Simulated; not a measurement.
Results of a calculation; reference values are marked as such.
All-electron atom: neutral livermorium in [Rn] 5f14 6d10 7s2 7p4 (a chosen configuration; the ground configuration is not known). Code: a radial shooting solver on a logarithmic mesh with Libxc functionals. Model: scalar-relativistic Kohn-Sham, PBE, spin-polarised, spherical densities, finite nucleus; open shells are filled with parallel spins first (spin-orbit coupling, left out, can overturn this in heavy ions); Fermi nuclear charge, rms radius 6.12 fm (estimated from 0.836 A^(1/3) + 0.57 fm).

Normalised radial functions P(r) = r R(r), r in bohr:

| r | 6p down | 7s up | 7p up |
|---|---|---|---|
| 0.0007001 | 0.0046 | 0.0624 | 0.0014 |
| 0.0008216 | 0.0058 | 0.0668 | 0.0018 |
| 0.0009642 | 0.0073 | 0.0712 | 0.0022 |
| 0.001131 | 0.0093 | 0.0755 | 0.0028 |
| 0.001328 | 0.0118 | 0.0795 | 0.0036 |
| 0.001558 | 0.0150 | 0.0830 | 0.0045 |
| 0.001829 | 0.0189 | 0.0859 | 0.0057 |
| 0.002146 | 0.0238 | 0.0879 | 0.0072 |
| 0.002518 | 0.0300 | 0.0887 | 0.0091 |
| 0.002955 | 0.0377 | 0.0878 | 0.0114 |
| 0.003468 | 0.0471 | 0.0850 | 0.0143 |
| 0.00407 | 0.0586 | 0.0797 | 0.0178 |
| 0.004776 | 0.0726 | 0.0714 | 0.0220 |
| 0.005604 | 0.0893 | 0.0598 | 0.0271 |
| 0.006577 | 0.1089 | 0.0445 | 0.0330 |
| 0.007718 | 0.1314 | 0.0253 | 0.0398 |
| 0.009057 | 0.1564 | 0.0024 | 0.0474 |
| 0.01063 | 0.1833 | -0.0234 | 0.0555 |
| 0.01247 | 0.2104 | -0.0510 | 0.0638 |
| 0.01464 | 0.2352 | -0.0781 | 0.0713 |
| 0.01718 | 0.2544 | -0.1016 | 0.0771 |
| 0.02016 | 0.2629 | -0.1177 | 0.0796 |
| 0.02365 | 0.2552 | -0.1219 | 0.0773 |
| 0.02776 | 0.2252 | -0.1101 | 0.0682 |
| 0.03257 | 0.1678 | -0.0794 | 0.0507 |
| 0.03823 | 0.0814 | -0.0300 | 0.0245 |
| 0.04486 | -0.0302 | 0.0329 | -0.0094 |
| 0.05264 | -0.1543 | 0.0985 | -0.0470 |
| 0.06178 | -0.2684 | 0.1502 | -0.0815 |
| 0.07192 | -0.3394 | 0.1691 | -0.1028 |
| 0.0844 | -0.3434 | 0.1423 | -0.1038 |
| 0.09904 | -0.2523 | 0.0639 | -0.0758 |
| 0.1162 | -0.0683 | -0.0505 | -0.0197 |
| 0.1364 | 0.1690 | -0.1637 | 0.0523 |
| 0.1601 | 0.3829 | -0.2261 | 0.1167 |
| 0.1878 | 0.4797 | -0.1962 | 0.1447 |
| 0.2204 | 0.3892 | -0.0671 | 0.1151 |
| 0.2587 | 0.1099 | 0.1175 | 0.0283 |
| 0.3035 | -0.2677 | 0.2716 | -0.0866 |
| 0.3562 | -0.5827 | 0.3057 | -0.1786 |
| 0.418 | -0.6730 | 0.1784 | -0.1970 |
| 0.4906 | -0.4600 | -0.0690 | -0.1195 |
| 0.5757 | 0.0013 | -0.3226 | 0.0310 |
| 0.6756 | 0.5454 | -0.4529 | 0.1933 |
| 0.7928 | 0.9823 | -0.3826 | 0.2963 |
| 0.9303 | 1.1860 | -0.1236 | 0.2911 |
| 1.092 | 1.1383 | 0.2344 | 0.1705 |
| 1.281 | 0.9138 | 0.5713 | -0.0327 |
| 1.503 | 0.6249 | 0.7914 | -0.2626 |
| 1.764 | 0.3658 | 0.8559 | -0.4645 |
| 2.07 | 0.1825 | 0.7827 | -0.6007 |
| 2.43 | 0.0769 | 0.6235 | -0.6558 |
| 2.851 | 0.0269 | 0.4369 | -0.6339 |
| 3.346 | 0.0076 | 0.2691 | -0.5525 |
| 3.927 | 0.0017 | 0.1443 | -0.4364 |
| 4.608 | 0.0003 | 0.0665 | -0.3127 |
| 5.407 | 0.0000 | 0.0260 | -0.2033 |
| 6.346 | 0.0000 | 0.0084 | -0.1192 |
| 7.447 | 0.0000 | 0.0022 | -0.0619 |
| 8.739 | 0.0000 | 0.0004 | -0.0278 |
| 10.26 | 0.0000 | 0.0001 | -0.0106 |

6p down: eigenvalue -94.280 eV, 4 radial nodes at r = 0.0431, 0.122, 0.271, 0.575 bohr, <r> = 1.05 bohr, 90 % of the charge inside 1.48 bohr. 7s up: eigenvalue -21.753 eV, 6 radial nodes at r = 0.00920, 0.0414, 0.109, 0.234, 0.471, 0.985 bohr, <r> = 1.97 bohr, 90 % of the charge inside 2.82 bohr. 7p up: eigenvalue -5.651 eV, 5 radial nodes at r = 0.0430, 0.122, 0.269, 0.559, 1.25 bohr, <r> = 3.02 bohr, 90 % of the charge inside 4.50 bohr.

Timing: the calculation behind this took 0.36 s (wall time) on one thread of Arm Neoverse V2. The host was shared with other jobs.
